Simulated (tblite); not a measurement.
Species: C4H12NSi2 (doublet state).
Numbering: `[SiH3:1][SiH2:2][NH:3][CH:4][CH:5]1[CH2:6][CH2:7]1` (hydrogens: H8, H9, H10 on Si1; H11, H12 on Si2; H13 on N3; H14 on C4; H15 on C5; H16, H17 on C6; H18, H19 on C7)

Computed with GFN2-xTB (tblite), gas phase: L-BFGS steps from a force-field or distance-geometry start until the largest atomic force falls under 0.01 eV/Å.

Step 50: E = -571.0801 eV
```
atom  x, y, z in Å  |  force x, y, z in eV/Å
Si1     3.5997   -0.6163   -0.7346    0.016  -0.027   0.035
Si2     2.1061    0.7312    0.3877   -0.068  -0.202   0.114
N3      0.6420   -0.2093    0.4288   -0.013  -0.221  -0.133
C4     -0.5864    0.2413    0.8431   -0.122   0.132  -0.008
C5     -1.8316   -0.4387    0.5127   -0.021  -0.007   0.047
C6     -3.1298    0.2992    0.6835    0.023  -0.036  -0.024
C7     -2.6505   -0.0029   -0.7002   -0.011   0.050  -0.038
H8      3.9404   -1.8728   -0.0579   -0.059  -0.021   0.053
H9      4.8906    0.0393   -0.9367   -0.011   0.090  -0.032
H10     3.1132   -1.0337   -2.0549    0.017   0.019  -0.036
H11     2.4786    1.0595    1.7914   -0.055  -0.007  -0.178
H12     1.7801    2.0309   -0.2343    0.046  -0.027   0.028
H13     0.5999   -1.1448    0.0291    0.065   0.323   0.164
H14    -0.6316    1.2656    1.1638    0.124   0.068  -0.011
H15    -1.8192   -1.5080    0.7066   -0.088  -0.024  -0.043
H16    -4.0016   -0.2223    1.0515    0.081  -0.060   0.014
H17    -3.0779    1.3278    1.0131    0.030  -0.060   0.026
H18    -2.2549    0.8092   -1.2888   -0.013   0.055  -0.030
H19    -3.1769   -0.7457   -1.2817    0.058  -0.044   0.052
```

Step 51: E = -571.0878 eV
```
atom  x, y, z in Å  |  force x, y, z in eV/Å
Si1     3.6023   -0.6200   -0.7355    0.033   0.005   0.023
Si2     2.1048    0.7268    0.3868   -0.015  -0.192   0.063
N3      0.6408   -0.2100    0.4338   -0.062   0.117   0.012
C4     -0.5906    0.2485    0.8372   -0.026   0.029  -0.011
C5     -1.8333   -0.4394    0.5079   -0.001   0.025   0.146
C6     -3.1333    0.2980    0.6814    0.061  -0.058   0.020
C7     -2.6503   -0.0017   -0.7006   -0.058   0.048  -0.057
H8      3.9419   -1.8777   -0.0582   -0.055   0.002   0.038
H9      4.8928    0.0451   -0.9370   -0.071   0.045  -0.022
H10     3.1118   -1.0343   -2.0572    0.036   0.023  -0.010
H11     2.4773    1.0589    1.7841   -0.031  -0.002  -0.095
H12     1.7850    2.0296   -0.2294    0.033  -0.017   0.001
H13     0.6034   -1.1383    0.0413    0.020  -0.025   0.019
H14    -0.6253    1.2727    1.1605    0.064   0.037  -0.025
H15    -1.8268   -1.5103    0.7027   -0.032   0.049  -0.049
H16    -4.0017   -0.2270    1.0519    0.068  -0.056   0.002
H17    -3.0788    1.3239    1.0172    0.018  -0.045   0.014
H18    -2.2581    0.8127   -1.2858    0.001   0.075  -0.066
H19    -3.1716   -0.7480   -1.2791    0.019  -0.057  -0.003
```

Step 52: E = -571.0979 eV
```
atom  x, y, z in Å  |  force x, y, z in eV/Å
Si1     3.6004   -0.6354   -0.7429    0.027   0.064   0.047
Si2     2.1203    0.7135    0.4087    0.026  -0.168   0.036
N3      0.6442   -0.2003    0.4654   -0.074  -0.196  -0.088
C4     -0.5969    0.2813    0.8120    0.056   0.016   0.014
C5     -1.8284   -0.4273    0.4875   -0.021   0.069   0.256
C6     -3.1471    0.2807    0.6800    0.075  -0.066   0.095
C7     -2.6616    0.0110   -0.7058   -0.096   0.065  -0.071
H8      3.9502   -1.8993   -0.0799   -0.055   0.027   0.020
H9      4.8825    0.0483   -0.9548   -0.098  -0.001  -0.009
H10     3.0933   -1.0297   -2.0649    0.040   0.013   0.008
H11     2.5136    1.0646    1.7949   -0.013  -0.026  -0.059
H12     1.8083    2.0179   -0.2049    0.010  -0.017  -0.026
H13     0.6244   -1.1684    0.1556   -0.013   0.286   0.104
H14    -0.6269    1.3234    1.0820    0.001  -0.059  -0.061
H15    -1.8041   -1.5022    0.6744   -0.002   0.149  -0.064
H16    -3.9966   -0.2781    1.0502    0.105  -0.004  -0.027
H17    -3.1232    1.3054    1.0292    0.045  -0.119   0.004
H18    -2.2932    0.8444   -1.2793    0.002   0.059  -0.084
H19    -3.1690   -0.7404   -1.2853   -0.017  -0.094  -0.094
```

Step 53: E = -571.1060 eV
```
atom  x, y, z in Å  |  force x, y, z in eV/Å
Si1     3.6000   -0.6426   -0.7465   -0.009   0.101   0.034
Si2     2.1318    0.6960    0.4298    0.020  -0.023  -0.053
N3      0.6451   -0.1960    0.4828    0.010  -0.144  -0.058
C4     -0.5974    0.2965    0.7972    0.017   0.223   0.091
C5     -1.8243   -0.4187    0.4799   -0.030   0.083   0.177
C6     -3.1506    0.2700    0.6807    0.025  -0.032   0.097
C7     -2.6692    0.0197   -0.7099   -0.063   0.031  -0.019
H8      3.9437   -1.9065   -0.0837   -0.021   0.003   0.006
H9      4.8726    0.0551   -0.9690   -0.084  -0.028   0.009
H10     3.0842   -1.0210   -2.0703    0.043  -0.002   0.028
H11     2.5378    1.0650    1.8057   -0.010  -0.036  -0.029
H12     1.8162    1.9961   -0.1995    0.029  -0.054   0.012
H13     0.6321   -1.1727    0.2172   -0.035   0.111   0.046
H14    -0.6237    1.3517    1.0333   -0.029  -0.206  -0.091
H15    -1.7890   -1.4944    0.6595    0.001   0.152  -0.063
H16    -3.9860   -0.3109    1.0495    0.087   0.022  -0.027
H17    -3.1496    1.2940    1.0330    0.071  -0.134   0.027
H18    -2.3119    0.8624   -1.2782   -0.013   0.031  -0.065
H19    -3.1717   -0.7342   -1.2894   -0.008  -0.099  -0.123
```

**Question.** Estimate the geometry and energy of step 54. (The exact step hangs on the optimiser's Hessian estimate; all steps are aligned on step 53, rigid shifts and turns removed.)

**Answer.** E = -571.1104 eV, largest force 0.257 eV/Å
```
atom  x, y, z in Å  |  force x, y, z in eV/Å
Si1     3.5979   -0.6461   -0.7510   -0.048   0.053   0.047
Si2     2.1412    0.6829    0.4435   -0.014   0.072  -0.100
N3      0.6487   -0.1969    0.5014   -0.136   0.033   0.004
C4     -0.5999    0.3168    0.7820    0.207  -0.150   0.027
C5     -1.8233   -0.4078    0.4783   -0.023   0.140   0.030
C6     -3.1569    0.2599    0.6828    0.002  -0.004   0.019
C7     -2.6787    0.0272   -0.7135   -0.020  -0.019   0.042
H8      3.9419   -1.9123   -0.0933   -0.002   0.003   0.004
H9      4.8580    0.0659   -0.9736   -0.012  -0.018   0.000
H10     3.0818   -1.0215   -2.0747    0.033  -0.001   0.021
H11     2.5541    1.0624    1.8129   -0.005  -0.036  -0.009
H12     1.8358    1.9808   -0.2020    0.025  -0.089   0.047
H13     0.6422   -1.1800    0.2697   -0.093   0.032   0.023
H14    -0.6181    1.3681    0.9980   -0.050   0.032  -0.048
H15    -1.7773   -1.4817    0.6525    0.015   0.094  -0.056
H16    -3.9792   -0.3401    1.0480    0.052   0.023  -0.010
H17    -3.1769    1.2818    1.0366    0.080  -0.096   0.058
H18    -2.3272    0.8791   -1.2750   -0.050  -0.022  -0.028
H19    -3.1739   -0.7291   -1.3005    0.039  -0.044  -0.070
```

The energy changes by -0.0043 eV. The first-order estimate −F·Δx gives -0.0095 eV and the mean of the old and new forces, exact on a quadratic surface, -0.0043 eV. The step makes an angle of 81° with the force vector and moves no atom by more than 0.054 Å.

The cost below is that of the whole relaxation. On one thread of an Arm Neoverse V1, shared host, this took 1.6 s wall.
